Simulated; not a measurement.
Species: the fermium ion Fm86+. Configuration: [Ne] 3s2 3p2.

Calculated with a radial shooting solver on a logarithmic mesh with Libxc functionals: Dirac Kohn-Sham, PBE, spin-unpolarised, spherical densities, finite nucleus; open shells fill j = l - 1/2 first; Fermi nuclear charge, rms radius 5.89 fm (estimated from 0.836 A^(1/3) + 0.57 fm).

Energy parts (Ry):
total: -48655.3802
kinetic: 67572.8770
electron-nucleus: -119161.5659
Hartree: 3423.8858
exchange-correlation: -490.5772

Orbitals (lengths in bohr, moments of r in powers of bohr):
orbital  occ.  eigenvalue (Ry)       <r^4>  small-component weight
1s1/2       2        -11092.62   1.239e-07                1.55e-01
2s1/2       2        -2634.589  0.00001532                3.79e-02
2p1/2       2        -2579.782   8.422e-06                3.80e-02
2p3/2       4        -2140.587  0.00001818                3.12e-02
3s1/2       2        -1059.447   0.0004317                1.49e-02
3p1/2       2        -1039.360   0.0003461                1.48e-02
3p3/2       0        -918.6856   0.0005710                1.30e-02

The highest occupied level is 3p1/2 at -14141.2 eV. Summed over all electrons, <r^2> = 0.08609 bohr^2, which gives a Langevin (diamagnetic) susceptibility term of -0.0682 x 10^-6 cm^3/mol. The density falls to 0.001 e/bohr^3 at r = 0.38 bohr. For comparison, the ionisation energy in NIST's Atomic Spectra Database is 14180 eV (theoretical). In exact Kohn-Sham theory the highest level is minus the ionisation energy, but local and semilocal functionals leave it too shallow, through self-interaction and a potential that decays too fast; potentials with the right tail come closer.

Beside tabulated values, note that spin-unpolarised runs miss the spin-polarisation part of the exchange energy of open shells.

Cost: the calculation behind this took 0.05 s of wall time on one thread (processor not recorded).
